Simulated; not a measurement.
Reactions of CH₇GaSi (`C[SiH2][GaH2]`).

Isolated molecules relaxed with PBE0-D4/def2-TZVP; ΔE leaves out vibrations. CBS: MP2 limit from def2 TZ/QZ plus the TZ coupled-cluster correction, frozen cores. This one scheme is used for every species. DFT in def2-TZVPP. For Ga, Se, Ti outer-core shells are correlated without core-valence functions, which leaves a few kJ/mol of doubt a bond. Scalar relativity is left out up to krypton. One conformer a species, not always the lowest. Close contacts that the SMILES don't draw, and that count in the energies: Ga···O 2.22 Å in `CO[CH2][AlH][GaH2]`; Ga···O 2.21 Å in `OB[NH][GaH2]`; Ga···S 2.53 Å in `S[PH][GaH2]`.

```json
{"reaction": "`C[SiH2][GaH2]` + `CO[CH2][AlH2]` → `CO[CH2][AlH][GaH2]` + `C[SiH3]`", "PBE0-D4 (kcal/mol)": "-8.2", "ωB97M-V (kcal/mol)": "-8.8", "r2SCAN-D4 (kcal/mol)": "-9.3", "PBE-D4 (kcal/mol)": "-8.3"}
{"reaction": "`C[SiH2][GaH2]` + `C[NH][AlH2]` → `C[SiH2][N](C)[AlH2]` + `[GaH3]`", "PBE0-D4 (kcal/mol)": "-6.9", "ωB97M-V (kcal/mol)": "-10.4", "r2SCAN-D4 (kcal/mol)": "-8.4", "PBE-D4 (kcal/mol)": "-5.4"}
{"reaction": "`C[SiH2][GaH2]` + `PS` → `C[SiH2]SP` + `[GaH3]`", "PBE0-D4 (kcal/mol)": "-11.0", "ωB97M-V (kcal/mol)": "-12.8", "r2SCAN-D4 (kcal/mol)": "-11.9", "PBE-D4 (kcal/mol)": "-10.0"}
{"reaction": "`C[SiH2][GaH2]` + `NBO` → `OB[NH][GaH2]` + `C[SiH3]`", "PBE0-D4 (kcal/mol)": "-3.4", "ωB97M-V (kcal/mol)": "-6.9", "r2SCAN-D4 (kcal/mol)": "-6.0", "PBE-D4 (kcal/mol)": "-2.1"}
{"reaction": "`C[SiH2][GaH2]` + `N=CO` → `COC=N` + `[SiH3][GaH2]`", "PBE0-D4 (kcal/mol)": "19.4", "ωB97M-V (kcal/mol)": "19.0", "r2SCAN-D4 (kcal/mol)": "19.0", "PBE-D4 (kcal/mol)": "19.0"}
{"reaction": "`C[SiH2][GaH2]` + `BO` → `B[O][GaH2]` + `C[SiH3]`", "PBE0-D4 (kcal/mol)": "-9.1", "ωB97M-V (kcal/mol)": "-12.4", "r2SCAN-D4 (kcal/mol)": "-12.1", "PBE-D4 (kcal/mol)": "-8.6"}
{"reaction": "`C[SiH2][GaH2]` + `[SH][Ti]([Cl])([Cl])[Cl]` → `C[SiH2][S][Ti]([Cl])([Cl])[Cl]` + `[GaH3]`", "PBE0-D4 (kcal/mol)": "-15.1", "ωB97M-V (kcal/mol)": "-16.7", "r2SCAN-D4 (kcal/mol)": "-15.8", "PBE-D4 (kcal/mol)": "-14.0"}
{"reaction": "`C[SiH2][GaH2]` + `C[SeH]` → `C[SiH2][Se]C` + `[GaH3]`", "PBE0-D4 (kcal/mol)": "-11.0", "ωB97M-V (kcal/mol)": "-12.6", "r2SCAN-D4 (kcal/mol)": "-11.8", "PBE-D4 (kcal/mol)": "-10.0"}
{"reaction": "`C[SiH2][GaH2]` + `PS` → `S[PH][GaH2]` + `C[SiH3]`", "PBE0-D4 (kcal/mol)": "-12.0", "ωB97M-V (kcal/mol)": "-12.1", "r2SCAN-D4 (kcal/mol)": "-13.5", "PBE-D4 (kcal/mol)": "-12.4"}
{"reaction": "`C[SiH2][GaH2]` + `[CH3][AlH][OH]` → `[CH3][AlH][O][SiH2][GaH2]` + CH₄", "PBE0-D4 (kcal/mol)": "-24.2", "ωB97M-V (kcal/mol)": "-25.6", "r2SCAN-D4 (kcal/mol)": "-25.9", "PBE-D4 (kcal/mol)": "-23.1"}
```

**Question.** Give the CCSD(T)/CBS values in the same order. (Estimate.)

**Answer.** The program gave: -9.2, -9.4, -11.9, -7.5, 19.1, -12.0, -16.9, -12.2, -13.3, -25.9 kcal/mol.

Largest T1 diagnostic: 0.026, for `[SH][Ti]([Cl])([Cl])[Cl]`, so its coupled-cluster energy is less sure.

Wall-clock times of runs on species here (4 to 15 atoms): PBE0-D4/def2-TZVPP single point (24 runs), 0.25 to 8.6 s each on 2 to 4 threads, plus one NVIDIA H100 GPU for 3 of the runs; PBE-D4/def2-TZVPP single point (24 runs), 0.3 to 6.5 s each on 2 to 4 threads, plus one NVIDIA H100 GPU for 3 of the runs; B97M-V/def2-TZVPP single point (23 runs), 1 to 17 s each on 2 to 4 threads, plus one NVIDIA H100 GPU for 3 of the runs; wB97M-V/def2-TZVPP single point (24 runs), 0.9 to 27 s each on 2 to 4 threads, plus one NVIDIA H100 GPU for 3 of the runs; PBE0-D4/def2-TZVP relaxation (24 runs), 0.85 s to 2.5 min each on 2 to 4 threads, plus one NVIDIA H100 GPU for 3 of the runs; PBE0-D4/def2-TZVP vibrational analysis (23 runs), 1.7 s to 3.7 min each on 2 to 4 threads, plus one NVIDIA H100 GPU for 3 of the runs. They ran on various AMD EPYC and Arm Neoverse processors (where recorded). Some hosts and some GPUs were shared with other jobs. The program was a development build.
